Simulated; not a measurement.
**One molecule, several partners**

CH₃Cl (SMILES CCl) beside different partners, each pair relaxed from a docking trial to one local arrangement, named by its closest contact against the van der Waals radii; a more strongly bound one may exist. Pairs that react, share a proton or have a doubtful reference are left out. Counterpoise interaction energies from the frozen fragments; negative means bound. Gas-phase electronic energies, without zero-point energy, by CCSD(T) at an estimated basis limit (MP2 extrapolated from triple and quadruple zeta, plus CCSD(T) − MP2 in triple zeta); the program, def2-TZVPPD and QZVPPD, frozen cores, on PBE0-D4/def2-TZVP (TZVPD for anions) structures. Extrapolation: Hartree–Fock as exp(−7.88 √X), correlation as X^−2.97.

```csv
partner,"closest contact, atom of CH₃Cl first (Å)",interaction energy (kJ/mol)
CO₂,Cl···C 3.31,-9.8
F⁻,H···F 1.59,?
N₂,H···N 2.82,-3.9
HBr,Cl···H 2.34,-13.6
CH₂O (SMILES C=O),Cl···C 3.17,-13.7
HCN,Cl···C 3.37,-12.8
```

Q: What is the interaction energy with F⁻? (An estimate is asked for; the value comes from the calculation.)

A: The calculation gives: -76.3 kJ/mol. It counts from the two fragments frozen as in the pair.

Q: Which of these pairs would not bind at these structures without electron correlation? (Judge from chemistry; the calculation decides.)

A: By the calculation: HBr, N₂: the Hartree–Fock interaction is repulsive at this distance, so correlation does the binding there; at its own, longer distance Hartree–Fock may still bind a polar pair.

The T1 diagnostic stays at or below 0.023. The filled d shells of Br are correlated in sets not built for that, so values that involve them are less sure.

For scale, one of the runs: CCSD(T)/def2-TZVPPD, 256 basis functions, launched by `dft run in.yaml --threads 4 --pin off --events-out ev --progress --plain --max-ram 9574MiB`. Hardware: 4 CPU threads of an Arm Neoverse V1, shared host. Wall time 2.5 min; peak host memory 5.9 GiB.
